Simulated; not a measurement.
Saddle point of C$_{5}$H$_{11}$B, closed shell (C₃H₉B ([CH3][B]([CH3])[CH3]) + C₂H₂ (C#C) → C₅H₁₁B ([CH3][CH][CH][B]([CH3])[CH3]); bonds formed: B1–C5, C2–C6; bonds broken: B1–C2), PBE0-D4/def2-TZVP structure:

```json
{"atom": "B1", "x (Å)": "-0.1946", "y (Å)": "0.1209", "z (Å)": "-0.1444"}
{"atom": "C2", "x (Å)": "1.0543", "y (Å)": "-0.7731", "z (Å)": "0.7517"}
{"atom": "C3", "x (Å)": "0.2388", "y (Å)": "-0.0207", "z (Å)": "-1.6855"}
{"atom": "C4", "x (Å)": "-1.5799", "y (Å)": "-0.5428", "z (Å)": "0.3284"}
{"atom": "C5", "x (Å)": "-0.1512", "y (Å)": "1.7108", "z (Å)": "0.3069"}
{"atom": "C6", "x (Å)": "0.7645", "y (Å)": "1.2304", "z (Å)": "1.0093"}
{"atom": "H7", "x (Å)": "2.1038", "y (Å)": "-0.5921", "z (Å)": "0.5180"}
{"atom": "H8", "x (Å)": "0.9253", "y (Å)": "-0.9304", "z (Å)": "1.8229"}
{"atom": "H9", "x (Å)": "0.7674", "y (Å)": "-1.7023", "z (Å)": "0.2517"}
{"atom": "H10", "x (Å)": "0.2542", "y (Å)": "-1.0739", "z (Å)": "-1.9906"}
{"atom": "H11", "x (Å)": "-0.4715", "y (Å)": "0.4915", "z (Å)": "-2.3427"}
{"atom": "H12", "x (Å)": "1.2302", "y (Å)": "0.3934", "z (Å)": "-1.8954"}
{"atom": "H13", "x (Å)": "-1.6084", "y (Å)": "-1.6087", "z (Å)": "0.0727"}
{"atom": "H14", "x (Å)": "-2.4326", "y (Å)": "-0.0718", "z (Å)": "-0.1715"}
{"atom": "H15", "x (Å)": "-1.7520", "y (Å)": "-0.4620", "z (Å)": "1.4064"}
{"atom": "H16", "x (Å)": "-0.7069", "y (Å)": "2.5865", "z (Å)": "0.0321"}
{"atom": "H17", "x (Å)": "1.5586", "y (Å)": "1.2443", "z (Å)": "1.7300"}
```

Energies are electronic, without zero-point energy. Barriers and step energies count from the start structure reached by relaxing down the imaginary mode; all methods use the PBE0-D4 structures, on which another method's saddle can fall below an end. Computed with an electronic-structure code (basis: def2-TZVPP, with def2-QZVPP for the basis limit); correlated methods freeze the cores. B3LYP uses VWN-RPA correlation. Extrapolation: Hartree–Fock as exp(−7.88 √X), correlation as X^−2.97.

```
      method  barrier (kcal/mol)  step energy (kcal/mol)
       SPW92                4.67                  -50.01
      PBE-D4               14.77                  -42.57
     BLYP-D4               24.28                  -37.22
   r2SCAN-D4               19.04                  -41.52
      B97M-V                   ?                  -40.94
     PBE0-D4               17.35                  -44.21
    B3LYP-D4               25.97                  -39.07
  r2SCAN0-D4                   ?                  -43.03
    BHLYP-D4               30.05                  -40.70
CAM-B3LYP-D4               26.70                  -39.69
     wB97X-V               23.38                  -40.56
     wB97M-V               23.09                  -38.26
      B2PLYP                   ?                  -37.34
    PBE-QIDH               19.82                  -42.56
  RPA on PBE               23.96                  -36.78
          HF               45.96                  -36.05
         MP2               22.02                  -36.42
        CCSD               28.53                  -36.99
     CCSD(T)               24.83                  -37.10
```

(1) Fill in the withheld barriers. (Judge from chemistry; the value comes from the calculation.)

No T1 diagnostic of these runs exceeds 0.014. The start structure is not quite a true minimum (one mode of 61i cm⁻¹).

## Answers

(1) By the calculation: r2SCAN0-D4 20.26; B97M-V 23.00; B2PLYP 26.93 kcal/mol. Each is the energy of the saddle less that of the start structure, by the same method.

For comparison, the barrier by CCSD(T) at an estimated basis limit (MP2 extrapolated from triple and quadruple zeta, plus CCSD(T) − MP2 in triple zeta) is 25.12 kcal/mol.

Labels in which every atom is bracketed show which atoms are joined, not bond orders.

For scale, one of the runs: CCSD(T)/def2-TZVPP, 340 basis functions, launched by `dft run in.yaml --threads 4 --pin off --events-out ev --progress --plain --max-ram 46080MiB --backend cuda --devices 0, --max-vram 37GiB`. Hardware: 4 CPU threads of an AMD EPYC 7R13 and a share of one NVIDIA H100, shared host. Wall time 5.5 s; peak host memory 0.85 GiB.
